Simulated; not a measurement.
Program: an electronic-structure code.

The input (input.yaml):

```yaml
crystal:
  periodic: [false, false, false]
  atoms:
    - { symbol: C, position_ang: [-1.016967, 1.087871, -0.220502] }
    - { symbol: Si, position_ang: [0.034827, -0.430966, 0.133035] }
    - { symbol: "N", position_ang: [1.566081, 0.129223, 0.735383] }
    - { symbol: S, position_ang: [0.53019, -1.579581, -1.643723] }
    - { symbol: H, position_ang: [-1.988219, 0.790451, -0.664097] }
    - { symbol: H, position_ang: [-1.229413, 1.655211, 0.710287] }
    - { symbol: H, position_ang: [-0.5013, 1.761843, -0.933677] }
    - { symbol: H, position_ang: [-0.757815, -1.376041, 1.012096] }
    - { symbol: H, position_ang: [1.594051, 0.940015, 1.358295] }
    - { symbol: H, position_ang: [2.296594, -0.545043, 0.974453] }
    - { symbol: H, position_ang: [-0.866967, 1.187871, -0.220502] }
basis:
  gaussian: { orbitals: def2-SVP }
hamiltonian:
  xc: pbe
  dispersion: d4
neb:
  order_check: false
  images: 7
  f_tol: 0.05
  max_iterations: 8
  spring: 0.5
  final_atoms:
    - { symbol: C, position_ang: [-0.9251967, 0.92480002, 0.14848556] }
    - { symbol: Si, position_ang: [0.0478321, -0.39992317, 1.18506633] }
    - { symbol: "N", position_ang: [1.60448704, 0.38222456, 1.14830632] }
    - { symbol: S, position_ang: [0.10711451, -2.0431674, -1.40060455] }
    - { symbol: H, position_ang: [-1.84926895, 0.50206703, -0.2981861] }
    - { symbol: H, position_ang: [-1.2507782, 1.73217315, 0.84266601] }
    - { symbol: H, position_ang: [-0.33026416, 1.40272699, -0.6609491] }
    - { symbol: H, position_ang: [-0.54693872, -1.17242233, -2.22093441] }
    - { symbol: H, position_ang: [1.8645177, 1.21081894, 0.60204158] }
    - { symbol: H, position_ang: [2.40721485, -0.00423244, 1.65062329] }
    - { symbol: H, position_ang: [-1.06351848, -2.59206634, -0.97591495] }
  initial_path: idpp
```

Run as:

```bash
$ dft run input.yaml --threads 2 --pin off --max-ram 3072MiB --backend cpu --events-out ev --progress --plain --runs-dir out
```

Question: What happens when this is run, and what is wrong with the input?

Answer: The last atom was typed 0.18 Å from the first. The program accepted the input, but its numbers aren't properties of this system. It did not converge within its limit.

```
WARN: NEB end point (image 0): max|allowed force component| = 1.651e3 eV/Å (the criterion of neb.relax_end_points is 1.000e-2). That is over neb.f_tol: it is no minimum, so the barrier can be far off. Relax it first
NEB end point (image 8): max|allowed force component| = 7.364e-3 eV/Å (the criterion of neb.relax_end_points is 1.000e-2)
NEB iter   1: max|band force component| = 5.619e1 eV/Å  barrier→ = 0.0000 eV  barrier← = 232.8560 eV  Δτ_max = 0.2000 Å  (370 SCF iters)
NEB iter   2: max|band force component| = 7.454e0 eV/Å  barrier→ = 0.0000 eV  barrier← = 232.8560 eV  Δτ_max = 0.2000 Å  (249 SCF iters)
NEB iter   3: max|band force component| = 7.789e0 eV/Å  barrier→ = 0.0000 eV  barrier← = 232.8560 eV  Δτ_max = 0.1001 Å  (236 SCF iters)
NEB iter   4: max|band force component| = 3.299e0 eV/Å  barrier→ = 0.0000 eV  barrier← = 232.8560 eV  Δτ_max = 0.2000 Å  (206 SCF iters)
NEB iter   5: max|band force component| = 3.912e0 eV/Å  barrier→ = 0.0000 eV  barrier← = 232.8560 eV  Δτ_max = 0.1016 Å  (229 SCF iters)
NEB iter   6: max|band force component| = 1.314e0 eV/Å  barrier→ = 0.0000 eV  barrier← = 232.8560 eV  Δτ_max = 0.2000 Å  (204 SCF iters)
NEB iter   7: max|band force component| = 2.639e0 eV/Å  barrier→ = 0.0000 eV  barrier← = 232.8560 eV  Δτ_max = 0.1029 Å  (219 SCF iters)
NEB iter   8: max|band force component| = 2.162e0 eV/Å  barrier→ = 0.0000 eV  barrier← = 232.8560 eV  Δτ_max = 0.2000 Å  (204 SCF iters)
Error: NEB band did not converge after 8 iterations: max|band force component| = 2.16e0 eV/Å (threshold 5.0e-2); raise `neb.max_iterations` in a new run, which can start from the last band evaluated (`neb.initial_path`, with `crystal.atoms` and `neb.final_atoms` set to its first and last images), …
```

Run time: the PBE-D4/def2-SVP path search behind this (11 atoms in its input) lasted 81 s of wall time on 2 threads of Arm Neoverse V2, with a peak memory of 0.14 GiB. The host was shared with other jobs. The program was a development build.
